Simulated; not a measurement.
Fm9+, 91 electrons, occupied as [Rn] 5f5.

Method: scalar-relativistic Kohn-Sham, PBEsol, spin-unpolarised, spherical densities, finite nucleus; Fermi nuclear charge, rms radius 5.89 fm (estimated from 0.836 A^(1/3) + 0.57 fm); computed with a radial shooting solver on a logarithmic mesh with Libxc functionals.

Energy parts (Ry):
| part | energy |
|---|---|
| total | -69326.2379 |
| kinetic | 84705.8720 |
| electron-nucleus | -177383.5932 |
| Hartree | 24422.9298 |
| exchange-correlation | -1071.4466 |

Orbitals (lengths in bohr, moments of r in powers of bohr):
orbital  occ.  eigenvalue (Ry)      <r^2>
1s          2        -10486.43  0.0002051
2s          2        -2036.102   0.003028
2p          6        -1639.440   0.002845
3s          2        -536.4168    0.01944
3p          6        -428.3666    0.02162
3d         10        -346.3059    0.01815
4s          2        -151.7393    0.08807
4p          6        -116.5414     0.1053
4d         10        -85.28037     0.1138
4f         14        -53.69213     0.1074
5s          2        -43.83610     0.3552
5p          6        -32.40546     0.4540
5d         10        -21.48605     0.5918
5f          5        -11.14651     0.9337
6s          2        -14.49925      1.440
6p          6        -11.15276      1.961
6d          0         -7.88003      2.918
7s          0         -6.81233      4.987

The highest occupied level is 5f at -151.66 eV. The electron density at the nucleus is 1.366e+07 e/bohr^3 (large components only). For comparison, the ionisation energy in NIST's Atomic Spectra Database is 162 eV (theoretical). In exact Kohn-Sham theory the highest level is minus the ionisation energy, but local and semilocal functionals leave it too shallow, through self-interaction and a potential that decays too fast; potentials with the right tail come closer. The density falls to 0.001 e/bohr^3 at r = 2.70 bohr.

Beside tabulated values, note that spin-unpolarised runs miss the spin-polarisation part of the exchange energy of open shells, and scalar-relativistic runs lack spin-orbit coupling.

The calculation behind this took 0.16 s on one thread of AMD EPYC 7R43. The host was shared with other jobs.
